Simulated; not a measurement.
Reactions of `C[SiH2][Se][Se]C`.

Calculated with an electronic-structure code (gas phase, PBE0-D4/def2-TZVP geometries, no zero-point term in ΔE). CCSD(T)/CBS is the MP2 limit (def2-TZVPP, def2-QZVPP) plus CCSD(T) − MP2 in def2-TZVPP, frozen cores. This one scheme is used for every species. Functionals use def2-TZVPP. B3LYP here is the variant with VWN-RPA as its local correlation; programs differ in this. def2 core potentials past Kr. For In, Se outer-core shells are correlated without core-valence functions, which leaves a few kJ/mol of doubt a bond. Scalar relativity is left out up to krypton. One conformer a species, not always the lowest.

```
                                                                             reaction  B3LYP-D4 (kJ/mol)
                             `C[SiH2][Se][Se]C` + `C#N` → `C[SiH2][Se]C#N` + `C[SeH]`                 49
                        `C[SiH2][Se][Se]C` + `BNC=C` → `BN(C)C=C` + `C[Se][Se][SiH3]`                 71
                                              `C[SiH2][Se][Se]C` → `C[Se][SiH2][Se]C`                 12
                            `C[SiH2][Se][Se]C` + SiH₄ → `C[Se][Se][SiH3]` + `C[SiH3]`                  9
`C[SiH2][Se][Se]C` + `[F][Al]([F])[SiH3]` → `C[SiH2][Al]([F])[F]` + `C[Se][Se][SiH3]`                 11
                          `C[SiH2][Se][Se]C` + ethylene → `C=C[Se][SiH2]C` + `C[SeH]`                 66
           `C[SiH2][Se][Se]C` + `Cl[SiH2][SeH]` → `C[Se][SiH2]Cl` + `C[Se][Se][SiH3]`                 45
               `C[SiH2][Se][Se]C` + `C=[CH][InH2]` → `C=C[Se][SiH2]C` + `C[Se][InH2]`                -68
                `C[SiH2][Se][Se]C` + `C#CC[SiH3]` → `C#CC[SiH2]C` + `C[Se][Se][SiH3]`                  4
```

Question: Give the CCSD(T)/CBS values in the same order. (Best estimate.)

Answer: Computed: 51, 70, 5, 9, 12, 63, 47, -71, 4 kJ/mol.

Largest T1 diagnostic: 0.014, for `C#N`.

Wall-clock times of runs on species here (3 to 13 atoms): PBE0-D4/def2-TZVPP single point (20 runs), 0.3 to 14 s each on 2 to 4 threads, plus one NVIDIA H100 GPU for 3 of the runs; PBE0-D4/def2-TZVP vibrational analysis (15 runs), 3.6 s to 7.5 min each on 2 to 4 threads, plus one NVIDIA H100 GPU for one of the runs. They ran on various AMD EPYC, Arm Neoverse and Intel Xeon processors (where recorded). Some hosts and some GPUs were shared, and the program was a development build.
